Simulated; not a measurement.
`CCC(C(C)C)C(C)C` and `CC(C)C(C)C(C)C` differ in one atom or group.

PBE0-D4/def2-TZVP geometries, multiplicity 1. Each molecule was computed in one conformer, which needn't be the lowest.

```tsv
property	`CCC(C(C)C)C(C)C`
size of the dipole moment (PBE/def2-TZVPP) / D	0.14
LUMO energy (PBE/def2-TZVPP) / eV	0.33
LUMO energy (ωB97M-V/def2-TZVPP) / eV	2.54
HOMO–LUMO gap (ωB97M-V/def2-TZVPP) / eV	13.07
HOMO energy (B3LYP/def2-TZVPP) / eV	-8.08
size of the dipole moment (ωB97M-V/def2-TZVPP) / D	0.13
```

Q: What does the change do to each property? (An estimate is asked.)

A: The calculation gave: 
```tsv
property	`CC(C)C(C)C(C)C`	shift
size of the dipole moment (PBE/def2-TZVPP) / D	0.19	0.05
LUMO energy (PBE/def2-TZVPP) / eV	0.21	-0.12
LUMO energy (ωB97M-V/def2-TZVPP) / eV	2.41	-0.13
HOMO–LUMO gap (ωB97M-V/def2-TZVPP) / eV	12.97	-0.10
HOMO energy (B3LYP/def2-TZVPP) / eV	-8.11	-0.03
size of the dipole moment (ωB97M-V/def2-TZVPP) / D	0.18	0.05
```

Dipoles are sizes alone; their direction can turn.

B3LYP here is the variant with VWN-RPA as its local correlation; programs differ in this.

Positive LUMOs are unbound, so they and the gaps depend on the basis.

Wall-clock times of runs on species here (26 to 29 atoms): PBE0-D4/def2-TZVPP single point (2 runs), 2.1 to 11 s each; PBE0-D4/def2-TZVP relaxation (2 runs), 7.5 to 49 s each. They ran on one NVIDIA H100 GPU, with 5 to 6 threads of AMD EPYC 7R13 (where recorded). Some hosts and some GPUs were shared, so the times are rough. The program was a development build.
